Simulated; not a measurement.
Reactions of `[CH3][AlH2]`.

Calculated with an electronic-structure code (gas phase, PBE0-D4/def2-TZVP geometries, no zero-point term in ΔE). CCSD(T)/CBS is the MP2 limit (def2-TZVPP, def2-QZVPP) plus CCSD(T) − MP2 in def2-TZVPP, frozen cores. Small cases extrapolate CCSD(T) itself. Double bonds are as drawn, so ΔE can hold a change between cis and trans. DFT in def2-TZVPP. Each species was taken in one conformer, which may not be the lowest.

| reaction | CCSD(T)/CBS(def2) (kJ/mol) |
| --- | --- |
| `[CH3][AlH2]` + `NCOC[SiH3]` → `[CH3][AlH][SiH3]` + `COCN` | ? |
| `[CH3][AlH2]` + `N=C(N)O` → `N=C(O)[NH][AlH2]` + CH₄ | -120 |
| `[CH3][AlH2]` + `C[SiH](N)Cl` → `C[SiH](Cl)[NH][AlH2]` + CH₄ | -116 |
| `[CH3][AlH2]` + `N=C=S` → `CN=C=S` + `[AlH3]` | 62 |
| `[CH3][AlH2]` + `CC(F)OC=N` → `N=C[O][AlH2]` + `CC(C)F` | -144 |
| `[CH3][AlH2]` + `[SiH3][SiH2]N[SiH2]Cl` → `[CH3][AlH][NH][SiH2]Cl` + `[SiH3][SiH3]` | -65 |
| `[CH3][AlH2]` + `BN[SiH2]F` → `BN(C)[SiH2]F` + `[AlH3]` | 79 |
| `[CH3][AlH2]` + `O/C=C(/O)CF` → `O/C=C(/O)[CH2][AlH2]` + `CF` | ? |
| `[CH3][AlH2]` + `O[SiH2]O` → `O[SiH](O)[AlH2]` + CH₄ | ? |
| `[CH3][AlH2]` + `NC[SiH2]N` → `NC[SiH2][NH][AlH2]` + CH₄ | -115 |

(1) Fill in the missing values. (An estimate is asked.)

Largest T1 diagnostic: 0.019, for `N=C=S`.

Extrapolated directly: `[CH3][AlH2]` + `N=C=S` → `CN=C=S` + `[AlH3]`.

## Answers

(1) The program gave: `[CH3][AlH2]` + `NCOC[SiH3]` → `[CH3][AlH][SiH3]` + `COCN`: -28.1 kJ/mol; `[CH3][AlH2]` + `O/C=C(/O)CF` → `O/C=C(/O)[CH2][AlH2]` + `CF`: -4.7 kJ/mol; `[CH3][AlH2]` + `O[SiH2]O` → `O[SiH](O)[AlH2]` + CH₄: +18.8 kJ/mol.

Wall-clock times of runs on species here (4 to 14 atoms): PBE0-D4/def2-TZVPP single point (27 runs), 0.25 to 8 s each on 2 to 4 threads; PBE0-D4/def2-TZVP vibrational analysis (18 runs), 1.7 s to 6.3 min each on 2 to 4 threads, plus one NVIDIA H100 GPU for one of the runs. They ran on various AMD EPYC and Arm Neoverse processors (where recorded). Some hosts and some GPUs were shared with other jobs. The program was a development build.
